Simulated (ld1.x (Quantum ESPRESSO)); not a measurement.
## PBEsol TM dataset for Ga, non-relativistic all-electron reference.

- Element: Ga
- Generator: ld1.x (Quantum ESPRESSO) 7.5
- Type: norm-conserving Troullier–Martins (Kleinman–Bylander form)
- Functional: PBEsol
- Relativity: non-relativistic
- Frozen core: [Ar] 3d10
- Valence charge: 3
- Reference configuration: 4s1.5 4p1.5
- Partial waves: 4p (bound): rc 2.35 bohr; 4d channel at 0.4 Ry: rc 2.50 bohr; 4s (bound): rc 2.00 bohr
- Local potential: the s channel
- Core correction: Bessel-smoothed model core inside 0.95 bohr

All-electron outer shells of the reference configuration (PBEsol, non-relativistic, ld1.x):

```csv
shell,level (eV),outermost node (bohr),outermost maximum (bohr)
3d,-20.71,–,0.53
4s,-9.26,0.82,1.92
4p,-3.00,0.87,2.50
```

Calculated quality:

* Cutoffs needed: 12 Ry and 35 Ry (the cutoffs (Ry, on a coarse ladder) from which the occupation-weighted sum of valence levels, in a spherical-Bessel basis at the reference potential, stays within 10 and 1 mRy of its value at 400 Ry)
* Ghost test: no extra level below or beside the all-electron valence levels (p, d, s, f tested) (spherical-Bessel basis up to 400 Ry, 20 bohr box)
* Largest excitation error: -120 meV (all-electron minus pseudo) for 4s1 4p0, out of 7 test configurations

Generation and tests took about 1.2 s on one core of a shared server CPU.
